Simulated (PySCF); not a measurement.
**Two-component Hartree-Fock for Es⁷²⁺ (einsteinium, charge +72)**

Start: [Ar] 3d9; 3d3/2 filled at m_j = -3/2, -1/2, +1/2, +3/2; 3d5/2 filled at m_j = -3/2, -1/2, +1/2, +3/2, +5/2. Calculated with PySCF 2.14 in an uncontracted even-tempered set (15 s from 27 bohr⁻², ratio 2.8; 13 p from 35 bohr⁻², ratio 2.8; 8 d from 35 bohr⁻², ratio 2.8; 3 f from 120 bohr⁻², ratio 3): generalised Hartree-Fock with the X2C-1e Hamiltonian and a Gaussian nucleus; one run each with spin-orbit coupling (SO) switched off, then screened by Boettger's factors.

```
spinor shell  electrons  ε, spin-free (eV)  ε, screened SO (eV)  weight of nominal j (screened SO)  rms radius, screened SO (bohr)
       1s1/2          2          -144533.3            -144410.6                              1.000                          0.0136
       2s1/2          2           -32052.0             -32013.5                              1.000                          0.0550
       2p1/2          2           -26945.5             -31132.3                              1.000                          0.0457
       2p3/2          4           -26945.5             -25547.8                              1.000                          0.0561
       3s1/2          2           -11772.3             -11761.4                              1.000                           0.138
       3p1/2          2           -10332.6             -11381.7                              1.000                           0.131
       3p3/2          4           -10332.6              -9969.9                              1.000                           0.150
       3d3/2          4            -9267.1              -9432.3                              1.000                           0.128
       3d5/2          5            -9267.1              -9153.8                              1.000                           0.133
```

| quantity | spin-free | screened SO |
| --- | --- | --- |
| E (hartree) | -28631.50585 | -28771.64137 |
| M_J | 5/2 | 5/2 |
| ⟨J²⟩ | 8.750 | 8.750 |
| ⟨L²⟩ | 6.000 | 6.242 |
| ⟨S²⟩ | 0.750 | 0.992 |

Each row is a mean over spinors that exchange with the open shell spreads, by up to 37.748 eV (3p3/2).

Breit and QED terms are absent; they matter most for the inner s and p1/2 levels.

Densities and radii are taken from the X2C orbitals without a picture-change correction, which distorts them close to the nucleus.

Without spin-orbit coupling the j labels of p, d and f shells carry no meaning; the spin-free column gives the mean over the occupied spinors of each nl shell.
